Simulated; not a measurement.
The numbers below are computed, except where a source is named.
The roentgenium anion Rg-, configuration [Rn] 5f14 6d10 7s2. Level of theory: scalar-relativistic Kohn-Sham, PBEsol, spin-polarised, spherical densities, point nucleus; hard spherical wall at 7 bohr (a radial shooting solver on a logarithmic mesh with Libxc functionals).

Unscreened Slater integrals over Kohn-Sham orbitals (eV). They are taken over the spin-up orbitals. Empty in this configuration: 7p.

| integral | value |
|---|---|
| F0(6d,6d) | 12.923 |
| F2(6d,6d) | 6.5997 |
| F4(6d,6d) | 4.3324 |
| F0(6d,7s) | 10.482 |
| G2(6d,7s) | 3.8087 |
| F0(6d,6p) | 15.437 |
| F2(6d,6p) | 7.1906 |
| G1(6d,6p) | 7.8575 |
| G3(6d,6p) | 4.9196 |
| F0(6d,5f) | 16.687 |
| F2(6d,5f) | 4.6225 |
| F4(6d,5f) | 2.2437 |
| G1(6d,5f) | 1.5203 |
| G3(6d,5f) | 1.3622 |
| G5(6d,5f) | 1.0981 |
| F0(6d,7p) | 7.6174 |
| F2(6d,7p) | 2.5154 |
| G1(6d,7p) | 1.5393 |
| G3(6d,7p) | 1.0828 |
| F0(7s,7s) | 9.2738 |
| F0(7s,6p) | 11.509 |
| G1(7s,6p) | 1.1895 |
| F0(7s,5f) | 11.996 |
| G3(7s,5f) | 0.42898 |
| F0(7s,7p) | 7.2592 |
| G1(7s,7p) | 3.6134 |
| F0(6p,6p) | 20.430 |
| F2(6p,6p) | 11.179 |
| F0(6p,5f) | 23.988 |
| F2(6p,5f) | 9.6928 |
| G2(6p,5f) | 4.6745 |
| G4(6p,5f) | 3.7270 |
| F0(6p,7p) | 7.9088 |
| F2(6p,7p) | 1.4362 |
| G0(6p,7p) | 0.18763 |
| G2(6p,7p) | 0.25497 |
| F0(5f,5f) | 33.625 |
| F2(5f,5f) | 17.141 |
| F4(5f,5f) | 11.432 |
| F6(5f,5f) | 8.4987 |
| F0(5f,7p) | 8.0599 |
| F2(5f,7p) | 0.77416 |
| G2(5f,7p) | 0.14871 |
| G4(5f,7p) | 0.13374 |
| F0(7p,7p) | 6.4005 |
| F2(7p,7p) | 3.6762 |

Time and hardware: the calculation behind this took 0.44 s of wall time on one thread (processor not recorded).
